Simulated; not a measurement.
## Which is lower?

The two ends of one reaction step of CH5FOSi, singlet (PBE0-D4/def2-TZVP).

A:

Si1  (-0.829, -0.705, 0.187)
F2  (0.036, 2.340, 0.849)
O3  (0.237, -1.590, -0.719)
C4  (0.795, -0.249, -0.522)
H5  (0.212, 1.514, 0.447)
H6  (-0.961, -1.067, 1.611)
H7  (-2.086, -0.294, -0.468)
H8  (1.709, -0.258, 0.069)
H9  (0.885, 0.308, -1.454)
(Å)

B:

```xyz
9
angstrom
Si -1.2150 -0.1187 0.5102
F -1.3198 1.2943 1.2481
O -0.1862 -0.0500 -0.7425
C 1.2162 0.0762 -0.6382
H 1.4998 1.1229 -0.4986
H -0.7302 -1.0775 1.5330
H -2.5412 -0.4465 -0.0447
H 1.6139 -0.5117 0.1969
H 1.6625 -0.2889 -1.5642
```

Program: an electronic-structure code. Basis: def2-TZVPP. Cores are frozen in the correlated methods. B3LYP uses VWN-RPA correlation.

Problem. Which structure is lower at CCSD(T), and by how much? (An estimate is asked for; the value comes from the calculation.)

Solution. Computed: B, by 3.363 eV (electronic energy, against the other). By their contacts, A is a complex of CH₄OSi ([CH2]1[O][SiH2]1) + HF and B is CH₅FOSi ([CH3][O][SiH2][F]).

All methods give the same order:

| method | E(B) − E(A) (eV) |
| --- | --- |
| SPW92 | -3.115 |
| PBE-D4 | -3.019 |
| BLYP-D4 | -3.200 |
| r2SCAN-D4 | -3.290 |
| B97M-V | -3.361 |
| PBE0-D4 | -3.231 |
| B3LYP-D4 | -3.371 |
| r2SCAN0-D4 | -3.412 |
| BHLYP-D4 | -3.635 |
| CAM-B3LYP-D4 | -3.488 |
| wB97X-V | -3.386 |
| wB97M-V | -3.352 |
| B2PLYP | -3.401 |
| PBE-QIDH | -3.389 |
| RPA on PBE | -3.309 |
| HF | -3.905 |
| MP2 | -3.367 |
| CCSD | -3.455 |
| CCSD(T) | -3.363 |

No T1 diagnostic of these runs exceeds 0.013.

Labels in which every atom is bracketed show which atoms are joined, not bond orders.

For scale, one of the runs: CCSD(T)/def2-TZVPP, 205 basis functions, launched by `dft run in.yaml --threads 4 --pin off --events-out ev --progress --plain --max-ram 9574MiB`. Hardware: 4 CPU threads of an Arm Neoverse V1, shared host. Wall time 44 s; peak host memory 2.7 GiB.
